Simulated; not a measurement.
The gradient vanishes at this geometry of WH6 (point group D2d).

```xyz
7

W      0.0000     0.0000     0.0000
H      0.9578     0.0000     1.3899
H      0.9578     0.0000    -1.3899
H      1.7653     0.0000     0.0000
H     -0.9578     1.3899     0.0000
H     -1.7653     0.0000     0.0000
H     -0.9578    -1.3899     0.0000
```
Charge 0, spin multiplicity 1.

**Question.** A frequency calculation with MP2/def2-TZVP with def2 ECPs, restricted, no frozen orbitals follows. What does it show?

**Answer.** Saddle of order 2, 324i, 324i cm⁻¹. Modes (cm⁻¹): 324i, 324i, 485, 485, 715, 763 (the lowest ones). The lowest imaginary mode moves mainly H6, H2, H3. Stepping along the imaginary modes and relaxing lowers the energy by 3.17 kcal/mol: the bonds are kept, in a shape that is six-coordinate with largest angles of 143° and 140° (that point against this one: sorted bond angles differing by up to 37°), and the point group is then C2 (saddle of order 2, 719i, 152i cm⁻¹). Further pushes lead 30.7 kcal/mol lower still, to a minimum (same bonds, six-coordinate with largest angles of 119° and 119°; C5v). Another start of this set ends 0.76 kcal/mol lower than the final point (six-coordinate with largest angles of 118° and 118°; that end against this one: sorted bond angles differing by up to 48°; C3v). Spin–orbit coupling is left out, which matters for heavy atoms.
